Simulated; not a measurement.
Values are calculated unless marked as measured or tabulated.
No2+, 100 electrons, occupied as [Rn] 5f14. Level of theory: scalar-relativistic Kohn-Sham, PBEsol, spin-polarised, spherical densities, finite nucleus; Fermi nuclear charge, rms radius 5.9 fm (estimated from 0.836 A^(1/3) + 0.57 fm) (a radial shooting solver on a logarithmic mesh with Libxc functionals). Some entries of the table are withheld. Estimate them.

| orbital | occ. | eigenvalue (hartree) | <r> (bohr) | <1/r> (bohr^-1) |
|---|---|---|---|---|
| 1s | 2 | (1) | 0.01162 | 149.8 |
| 2s | 2 | -1073.776 | 0.04871 | 35.38 |
| 2p | 6 | (2) | 0.04692 | 27.62 |
| 3s | 2 | -280.0196 | 0.1261 | 12.88 |
| 3p | 6 | -220.6947 | 0.1329 | 10.75 |
| 3d | 10 | -177.2193 | 0.1216 | 9.832 |
| 4s | 2 | -75.70733 | 0.2703 | 5.650 |
| 4p | 6 | -56.41557 | 0.2960 | 4.813 |
| 4d | 10 | -39.85002 | 0.3057 | 4.336 |
| 4f | 14 | -23.30851 | 0.2945 | 3.996 |
| 5s | 2 | -17.89743 | 0.5455 | 2.630 |
| 5p | 6 | -11.66487 | 0.6212 | 2.219 |
| 5d | 10 | -5.93909 | 0.7162 | 1.865 |
| 6s | 2 | -2.90229 | 1.206 | 1.104 |
| 6p | 6 | -1.50108 | 1.550 | 0.8323 |
| 5f | 14 | -0.77058 | 1.047 | 1.284 |

Answer. 
(1) 1s eigenvalue (hartree): -5508.968
(2) 2p eigenvalue (hartree): -855.0896

Run time: the run behind this took 0.3 s of wall time on one thread of AMD EPYC 7R43. The host was shared with other jobs, which can slow a run.
